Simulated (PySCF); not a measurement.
Molecule: `O=C1NCC[C@@H]1F`, C4H6FNO.

Cartesian coordinates in Å; atom numbers follow the order of the lines, from 1:
```xyz
13

O     0.478    2.533    0.187
C     0.208    1.361    0.131
N    -1.023    0.815    0.138
C    -1.067   -0.626    0.066
C     0.339   -0.987   -0.434
C     1.200    0.182    0.032
F     1.702   -0.072    1.294
H    -1.850    1.372    0.281
H    -1.258   -1.058    1.056
H    -1.850   -0.957   -0.619
H     0.698   -1.928   -0.023
H     0.358   -1.040   -1.522
H     2.061    0.406   -0.603
```

Frames of a GFN2-xTB Langevin trajectory at 300 K; GIAO PBE0/pcSseg-1 shieldings in PySCF 2.14.0 with density-fitted response routines, gas phase, non-relativistic; equivalent atoms averaged within each frame.

δ = σ(ref) − σ, references computed at the same level: H2O for ¹⁷O (σ = 336.08 ppm); ¹³C (σ = 186.93 ppm) and ¹H (σ = 31.72 ppm) against TMS; ¹⁵N (σ = 267.73 ppm) vs NH3; CFCl3 for ¹⁹F (σ = 170.95 ppm). The references are static minima.

Q: How do the shifts (ppm) fluctuate along the trajectory?

A: 
```
         time (fs)     O1     C2     C6    C4    C5     N3      F7   H13    H9    H8
               250  401.4  168.5   90.0  47.5  29.0  119.5  -214.8  5.07  4.76  3.83
               425  388.0  171.2   94.0  49.0  34.3  125.5  -196.2  4.25  4.40  4.33
               625  437.4  169.8   83.5  41.8  35.4  137.7  -229.1  5.04  4.53  4.02
               800  402.0  172.3  100.1  51.5  28.9  112.4  -197.2  5.61  5.57  3.67
              1000  411.1  172.0   88.0  41.1  33.6  119.5  -224.1  4.47  3.44  4.05
    mean of frames  408.0  170.8   91.1  46.2  32.2  122.9  -212.3  4.89  4.54  3.98
standard deviation   18.4    1.6    6.3   4.5   3.1    9.5    15.1  0.54  0.76  0.25
```

5 frames give an uncertainty of the mean of about the standard deviation over 2.2 at best, since frames this close in time may not be independent; classical motion lacks zero-point vibration, and the reference would need the same averaging.

Time and hardware: 5 timed runs behind this (PBE0/pcSseg-1 NMR shielding; inputs of 13 atoms) took 9.7 to 10 s of wall time each (median 9.8 s), on one thread of Intel Xeon 6975P-C. The hosts were shared with other jobs.
